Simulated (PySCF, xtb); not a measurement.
C3H9FSi, SMILES C[Si@H](F)CC. One conformer was computed; it need not be the lowest.

Harmonic wavenumbers (cm⁻¹) from GFN2-xTB (xtb) at its own minimum, in rising order: 48, 99, 137, 186, 198, 257, 298, 618, 643, 669, 733, 763, 801, 834, 844, 982, 1024, 1079, 1237, 1294, 1376, 1420, 1477, 1481, 1484, 1512, 1515, 2284, 2963, 2980, 3019, 3030, 3031, 3038, 3043, 3050.

What does PBE-D3(BJ)/def2-SVP (PySCF) give at its own minimum? (An estimate is asked for; the answer gives what the named calculation found.)

61, 141, 146, 183, 224, 269, 309, 587, 617, 687, 739, 752, 802, 859, 890, 951, 954, 1021, 1202, 1214, 1220, 1346, 1377, 1379, 1385, 1425, 1430, 2154, 2964, 2970, 2976, 3020, 3048, 3050, 3073, 3081. Paired by order, the mean absolute difference is 43 cm⁻¹ and the zero-point energies are 70.7 and 69.3 kcal/mol.
